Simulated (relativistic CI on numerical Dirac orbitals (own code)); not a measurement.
# Level scheme of Cm16+

Calculated at this level of theory: Dirac-Coulomb-Breit CI, KLI orbitals optimised for each configuration, a model potential for QED, unscaled Slater integrals (own radial code, finite nucleus).

Configuration list (outside the closed core [Xe] 4f14): 5d10.6s2, 5d10.6s.6p, 5d10.6s.5f, 5d10.6s.6d, 5d9.6s2.5f, 5d10.6s.6f, 5d10.5f.6d, 5d10.6p.6d, 5d10.6s.6g, 5d10.5f2, 5d9.5f3, 5d10.6p2, 5d9.5f.6p2, 5d10.5f.6p, 5d9.5f2.6p. Double excitations out of closed p, d and f shells are left out; levels of such configurations are missing from the list, as are those of other unlisted configurations, and high levels can miss mixing partners.

| No. | Configuration | Term | J | E (cm⁻¹) | % | Landé g | Lifetime (s) | jj configuration (%) |
| --- | --- | --- | --- | --- | --- | --- | --- | --- |
| 1 | 5d10.6s2 | 1S | 0 | 0 | 99 |  |  | closed (99) |
| 2 | 5d10.6s.6p | 3P° | 0 | 187530 | 100 |  |  | 6s 6p1/2 (100) |
| 3 | 5d10.6s.6p | 3P° | 1 | 202302 | 76 | 1.379 | 4.44e-10 | 6s 6p1/2 (98) |
| 4 | 5d10.6s.5f | 3F° | 2 | 208996 | 99 | 0.665 |  | 6s 5f5/2 (99) |
| 5 | 5d10.6s.5f | 3F° | 3 | 212686 | 85 | 1.070 | 8.98e-01 | 6s 5f5/2 (89) |
| 6 | 5d10.6s.5f | 3F° | 4 | 225128 | 99 | 1.249 | 2.99e-02 | 6s 5f7/2 (99) |
| 7 | 5d10.6s.5f | 1F° | 3 | 235382 | 85 | 1.011 | 1.35e-02 | 6s 5f7/2 (89) |
| 8 | 5d10.6s.6p | 3P° | 2 | 375794 | 99 | 1.500 | 1.43e-05 | 6s 6p3/2 (99) |
| 9 | 5d10.6s.6p | 1P° | 1 | 406258 | 74 | 1.119 | 1.60e-11 | 6s 6p3/2 (97) |
| 10 | 5d10.5f.6p | 3G | 3 | 444025 | 71 | 0.830 | 1.07e-10 | 5f5/2 6p1/2 (99) |
| 11 | 5d10.5f2 | 3H | 4 | 446311 | 78 | 0.851 | 3.33e-09 | 5f5/2^2 (96) |
| 12 | 5d10.5f.6p | 3F | 2 | 446707 | 31 | 0.817 | 1.71e-10 | 5f5/2 6p1/2 (59) |
| 13 | 5d10.6p2 | 3P | 0 | 456096 | 60 |  | 4.72e-11 | 6p1/2^2 (83) |
| 14 | 5d10.5f2 | 1G | 4 | 459235 | 23 | 1.041 | 2.55e-10 | 5f5/2 5f7/2 (56) |
| 15 | 5d10.5f2 | 3H | 5 | 461313 | 100 | 1.032 | 1.33e-02 | 5f5/2 5f7/2 (100) |
| 16 | 5d10.5f2 | 3F | 3 | 461730 | 36 | 1.150 | 1.57e-10 | 5f7/2 6p1/2 (63) |
| 17 | 5d10.5f2 | 3F | 2 | 463635 | 59 | 0.755 | 2.24e-10 | 5f5/2^2 (47) |
| 18 | 5d10.5f2 | 3F | 3 | 471828 | 63 | 1.117 | 2.44e-10 | 5f5/2 5f7/2 (63) |
| 19 | 5d10.5f2 | 3H | 6 | 473263 | 93 | 1.154 | 2.81e-02 | 5f7/2^2 (62) |
| 20 | 5d10.5f2 | 3F | 4 | 477425 | 41 | 1.142 | 1.84e-10 | 5f7/2 6p1/2 (48) |
| 21 | 5d10.5f2 | 1G | 4 | 484573 | 50 | 1.104 | 1.29e-09 | 5f7/2^2 (91) |
| 22 | 5d10.5f2 | 1D | 2 | 485146 | 53 | 1.146 | 3.04e-09 | 5f5/2 5f7/2 (76) |
| 23 | 5d10.5f2 | 3P | 0 | 490602 | 84 |  | 2.06e-10 | 5f5/2^2 (64) |
| 24 | 5d10.5f2 | 3P | 1 | 492298 | 100 | 1.500 | 1.54e-08 | 5f5/2 5f7/2 (100) |
| 25 | 5d10.5f2 | 1I | 6 | 494482 | 93 | 1.011 | 1.25e-02 | 5f5/2 5f7/2 (62) |
| 26 | 5d10.5f2 | 3P | 2 | 503889 | 63 | 1.308 | 7.07e-09 | 5f7/2^2 (90) |
| 27 | 5d10.5f2 | 1S | 0 | 544002 | 90 |  | 3.68e-10 | 5f7/2^2 (77) |
| 28 | 5d10.5f.6p | 3F | 3 | 623875 | 41 | 0.971 | 1.86e-11 | 5f5/2 6p3/2 (98) |
| 29 | 5d10.6p2 | 1D | 2 | 627186 | 34 | 1.015 | 1.82e-11 | 6p1/2 6p3/2 (50) |
| 30 | 5d10.6p2 | 3P | 1 | 630656 | 99 | 1.489 | 1.30e-11 | 6p1/2 6p3/2 (99) |
| 31 | 5d10.5f.6p | 3G | 4 | 633966 | 53 | 1.122 | 1.79e-11 | 5f5/2 6p3/2 (70) |
| 32 | 5d10.5f.6p | 3D | 2 | 637063 | 36 | 1.059 | 2.20e-11 | 5f5/2 6p3/2 (54) |
| 33 | 5d10.5f.6p | 3D | 1 | 640853 | 98 | 0.508 | 1.75e-11 | 5f5/2 6p3/2 (98) |
| 34 | 5d10.5f.6p | 3D | 3 | 645679 | 49 | 1.175 | 1.81e-11 | 5f7/2 6p3/2 (98) |
| 35 | 5d10.5f.6p | 3G | 5 | 647231 | 100 | 1.199 | 1.77e-11 | 5f7/2 6p3/2 (100) |
| 36 | 5d10.5f.6p | 1G | 4 | 650866 | 64 | 1.083 | 1.79e-11 | 5f7/2 6p3/2 (70) |
| 37 | 5d10.5f.6p | 1D | 2 | 662849 | 56 | 1.050 | 2.14e-11 | 5f7/2 6p3/2 (92) |
| 38 | 5d10.6s.6d | 3D | 1 | 739984 | 100 | 0.498 | 4.36e-12 | 6s 6d3/2 (100) |
| 39 | 5d10.6s.6d | 3D | 2 | 746184 | 83 | 1.155 | 4.40e-12 | 6s 6d3/2 (87) |
| 40 | 5d10.6s.6d | 3D | 3 | 771314 | 100 | 1.333 | 6.85e-12 | 6s 6d5/2 (100) |
| 41 | 5d10.6s.6d | 1D | 2 | 780843 | 51 | 1.173 | 8.44e-12 | 6s 6d5/2 (65) |
| 42 | 5d10.6p2 | 1D | 2 | 842532 | 36 | 1.177 | 4.36e-12 | 6p3/2^2 (69) |
| 43 | 5d10.6p2 | 1S | 0 | 853827 | 72 |  | 7.50e-12 | 6p3/2^2 (99) |
| 44 | 5d10.6p.6d | 3F° | 2 | 950335 | 75 | 0.756 | 1.63e-11 | 6p1/2 6d3/2 (98) |
| 45 | 5d10.5f.6d | 3F° | 2 | 953081 | 63 | 0.800 | 7.91e-12 | 5f5/2 6d3/2 (97) |
| 46 | 5d10.5f.6d | 3H° | 4 | 953651 | 67 | 0.873 | 8.56e-12 | 5f5/2 6d3/2 (95) |
| 47 | 5d10.5f.6d | 3G° | 3 | 954714 | 74 | 0.822 | 6.28e-12 | 5f5/2 6d3/2 (96) |
| 48 | 5d10.5f.6d | 3D° | 1 | 958117 | 37 | 0.788 | 1.04e-11 | 5f5/2 6d3/2 (63) |
| 49 | 5d10.5f.6d | 3G° | 4 | 967220 | 35 | 1.036 | 7.33e-12 | 5f7/2 6d3/2 (94) |
| 50 | 5d10.5f.6d | 3F° | 3 | 970659 | 57 | 1.134 | 8.35e-12 | 5f7/2 6d3/2 (91) |
| 51 | 5d9.6s2.5f | 3P° | 0 | 971707 | 96 |  | 3.40e-10 | 5d5/2^5 5f5/2 (96) |
| 52 | 5d10.5f.6d | 3H° | 5 | 976444 | 79 | 1.049 | 8.43e-12 | 5f7/2 6d3/2 (83) |
| 53 | 5d10.5f.6d | 3D° | 2 | 978172 | 44 | 1.254 | 1.03e-11 | 5f7/2 6d3/2 (82) |
| 54 | 5d9.6s2.5f | 3P° | 1 | 981618 | 76 | 1.325 | 1.06e-10 | 5d5/2^5 5f5/2 (77) |
| 55 | 5d10.5f.6d | 3F° | 3 | 982248 | 32 | 1.040 | 1.03e-11 | 5f5/2 6d5/2 (80) |
| 56 | 5d10.5f.6d | 3G° | 4 | 982291 | 60 | 1.009 | 9.73e-12 | 5f5/2 6d5/2 (94) |
| 57 | 5d10.5f.6d | 3F° | 2 | 986392 | 28 | 1.003 | 1.08e-11 | 5f5/2 6d5/2 (81) |
| 58 | 5d10.5f.6d | 3D° | 1 | 990170 | 37 | 0.732 | 4.25e-12 | 6p1/2 6d3/2 (57) |
| 59 | 5d10.5f.6d | 3G° | 5 | 992477 | 55 | 1.120 | 9.35e-12 | 5f5/2 6d5/2 (55) |
| 60 | 5d10.5f.6d | 3F° | 4 | 996468 | 70 | 1.178 | 1.22e-11 | 5f7/2 6d5/2 (96) |
| 61 | 5d10.5f.6d | 3P° | 1 | 1000000 | 62 | 1.243 | 1.02e-11 | 5f5/2 6d5/2 (81) |
| 62 | 5d9.6s2.5f | 3P° | 2 | 1000168 | 26 | 1.265 | 1.51e-11 | 6p1/2 6d5/2 (32) |
| 63 | 5d10.5f.6d | 3H° | 6 | 1001389 | 81 | 1.166 | 1.83e-11 | 5f7/2 6d5/2 (81) |
| 64 | 5d10.6p.6d | 3F° | 3 | 1001580 | 38 | 1.174 | 8.92e-12 | 6p1/2 6d5/2 (62) |
| 65 | 5d10.6p.6d | 3P° | 2 | 1002330 | 24 | 1.278 | 8.51e-12 | 6p1/2 6d5/2 (52) |
| 66 | 5d10.5f.6d | 3P° | 0 | 1002532 | 96 |  | 1.12e-11 | 5f5/2 6d5/2 (96) |
| 67 | 5d9.6s2.5f | 3H° | 5 | 1005104 | 41 | 1.050 | 2.97e-11 | 5d5/2^5 5f5/2 (71) |
| 68 | 5d10.5f.6d | 1F° | 3 | 1007555 | 51 | 1.103 | 9.68e-12 | 5f7/2 6d5/2 (79) |
| 69 | 5d10.5f.6d | 3P° | 2 | 1010720 | 43 | 1.258 | 1.46e-11 | 5f7/2 6d5/2 (58) |
| 70 | 5d10.5f.6d | 1H° | 5 | 1011942 | 65 | 1.037 | 9.11e-12 | 5f7/2 6d5/2 (43) |

Energies count from the lowest computed level; ° marks odd parity; lifetimes are radiative, by E1, M1, E2, M2, E3 decay to levels of this space only; some are left blank where a channel outside the calculation adds to the decay or the decay crosses a small, uncertain gap. Filled j subshells are mostly left out of the jj labels.

The mean weight of the leading LS term, summed over parents, in these 70 levels is 66 %, and that of the leading jj configuration (from the same eigenvectors) 81 %, so jj coupling describes them better and the LS labels are nominal.

At this charge transitions that keep the count of f electrons are usually good to a few per cent. Terms inside the open d or f shell come out 10 to 20 % too wide with unscaled integrals. Levels that differ in their count of f electrons can be misplaced by several ten thousand cm⁻¹, since the correlation energy of f electrons is missing or only estimated; rates across such gaps can be off by orders of magnitude.

LS names give the leading component of a level, which can be under half, so a name can repeat, a term be missing and a line seem to break the LS rules.

Run time: the calculation behind this needed 2.1 s of wall time on one thread of Arm Neoverse V1. The host was shared, so the time is rough.
